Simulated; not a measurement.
```yaml
crystal:
  periodic: [false, false, false]
  atoms:
    - {symbol: C, position_ang: [-0.063357, -1.021029, 2.585758]}
    - {symbol: Zn, position_ang: [-0.056101, -0.374155, 0.743840]}
    - {symbol: O, position_ang: [0.072378, -0.950656, -0.697499]}
    - {symbol: C, position_ang: [0.155165, -0.504209, -1.736773]}
    - {symbol: C, position_ang: [0.136435, 1.240005, -2.114047]}
    - {symbol: C, position_ang: [0.148721, 1.815163, -1.049082]}
    - {symbol: O, position_ang: [-0.001800, 1.458963, 0.192026]}
    - {symbol: H, position_ang: [-0.531082, -2.233928, 2.570743]}
    - {symbol: H, position_ang: [-0.328716, -0.438316, 3.425601]}
    - {symbol: H, position_ang: [0.965746, -1.418544, 2.664317]}
    - {symbol: H, position_ang: [0.087624, -1.326284, -3.011969]}
    - {symbol: H, position_ang: [-0.202885, 1.226089, -3.066855]}
    - {symbol: H, position_ang: [0.180788, 2.587074, -1.358534]}
basis:
  gaussian: {orbitals: ANO-RCC-VTZP, final_grid: {core_spheres: 5, valence_spheres: 4, degree: 11}}
total_charge: 1
magnetization: {spin_polarized: true, initial_magnetization: 1}
hamiltonian: {xc: {name: TPSS}}
output: {forces: true}
```

```sh
$ dft run in.yaml --threads 8 --pin off --events-out ev --progress --plain --max-ram 18278MiB
```

Output, abridged:

```
Error: YAML parse error: error: line 21 column 19: hamiltonian.xc: no functional is named "TPSS"; the names, which are not case-sensitive, are SVWN5, SPW92, PBE, PBE0, PBEsol, revPBE, revPBE0, RPBE, rPW86-PBE, HSE06, wPBEh, LC-wPBE, HISS, HF, BLYP, B3LYP, B3LYP5, BHLYP, CAM-B3LYP, r2SCAN, r2SCANh, r2SCAN0, r2SCAN50, B97, wB97, wB97X, wB97X-V, B97M-V, wB97M-V, B2PLYP, B2GP-PLYP, PBE0-DH, PBE-QIDH
19 | total_charge: 1
20 | magnetization: {spin_polarized: true, initial_magnetization: 1}
21 | hamiltonian: {xc: {name: TPSS}}
22 | output: {forces: true}
```

In this input the method's name isn't one that the program takes here. The program refused the input.
